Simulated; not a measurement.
Reactions of C$_{2}$H$_{5}$NSi (`C[SiH2]C#N`).

Computed with an electronic-structure code on PBE0-D4/def2-TZVP structures; ΔE is electronic, products minus reactants. CBS: MP2 limit from def2 TZ/QZ plus the TZ coupled-cluster correction, frozen cores. This one scheme is used for every species. For Ge outer-core shells are correlated without core-valence functions, which leaves a few kJ/mol of doubt a bond. Scalar relativity is left out up to krypton. One conformer a species, not always the lowest.

| reaction | CCSD(T)/CBS(def2) (kcal/mol) |
| --- | --- |
| `C[SiH2]C#N` + `CCS` → `CCS[SiH2]C` + `C#N` | -3.3 |
| `C[SiH2]C#N` + `[F][GeH]([F])[Cl]` → `N#[C][Ge]([F])([F])[Cl]` + `C[SiH3]` | 13.2 |
| `C[SiH2]C#N` + `[SH][GeH3]` → `N#C[S][GeH3]` + `C[SiH3]` | 18.8 |
| `C[SiH2]C#N` + `[NH2][Al]([NH2])[OH]` → `C[O][Al]([NH2])[NH2]` + `N#C[SiH3]` | 26.9 |
| `C[SiH2]C#N` + `CBS` → `CBS[SiH2]C` + `C#N` | ? |
| `C[SiH2]C#N` + ethanol → `CCO[SiH2]C` + `C#N` | -11.6 |
| `C[SiH2]C#N` + `BN` → `BNC` + `N#C[SiH3]` | ? |
| `C[SiH2]C#N` + `C[SiH2]Cl` → `C[SiH2][SiH](C)Cl` + `C#N` | 11.4 |

Question: Fill in the missing values. (An estimate is asked.)

Answer: the program gave: `C[SiH2]C#N` + `CBS` → `CBS[SiH2]C` + `C#N`: -2.9 kcal/mol; `C[SiH2]C#N` + `BN` → `BNC` + `N#C[SiH3]`: +18.9 kcal/mol.

Largest T1 diagnostic: 0.014, for `C#N`.

Wall-clock times of runs on species here: PBE0-D4/def2-TZVP vibrational analysis (17 runs), 3.6 s to 4.5 min each. They ran on 2 to 4 threads of various AMD EPYC, Arm Neoverse and Intel Xeon processors (where recorded). Some shared hosts; development build.
